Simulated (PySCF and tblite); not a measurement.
Values are calculated unless marked as measured or tabulated.
5 constitutional isomers of C4H2BrNO3:

| isomer | SMILES |
| --- | --- |
| A | [O:1]=[C:2]([OH:3])[c:4]1[cH:5][o:6][c:7]([Br:8])[n:9]1 |
| B | [O:1]=[C:2]([OH:3])[c:4]1[n:5][cH:6][c:7]([Br:8])[o:9]1 |
| C | [O:1]=[CH:2][O:3][c:4]1[o:5][n:6][cH:7][c:8]1[Br:9] |
| D | [O:1]=[C:2]([OH:3])[c:4]1[cH:5][n:6][o:7][c:8]1[Br:9] |
| E | [O:1]=[C:2]([OH:3])[c:4]1[o:5][n:6][cH:7][c:8]1[Br:9] |

Each isomer is a Boltzmann average at 298.15 K over at most 4 conformers: GFN2-xTB geometries, energies PBE0/pcSseg-1 (D3(BJ) added where defined), GFN2-xTB thermal terms. Programs: PySCF with density fitting and tblite.

Problem. Rank the isomers by free energy at 298.15 K.

Solution. 
```tsv
isomer	ΔG (kcal/mol)	ΔE, lowest conformer	conformers	largest weight %	rms dipole (D)
A	0.0	0.0	2	71	2.00
B	3.0	3.1	2	65	1.95
D	22.2	22.3	2	65	2.39
E	26.3	26.3	2	84	1.47
C	42.4	43.1	2	96	1.95
```

The minima are those of GFN2-xTB; planar forms about aryl–S or allylic bonds may be saddles in DFT.

The calculation behind this (11 atoms in its input) took 5.8 min of wall time on one thread of Arm Neoverse V1, with a peak memory of 1.1 GiB. The host was shared, so the time is rough.
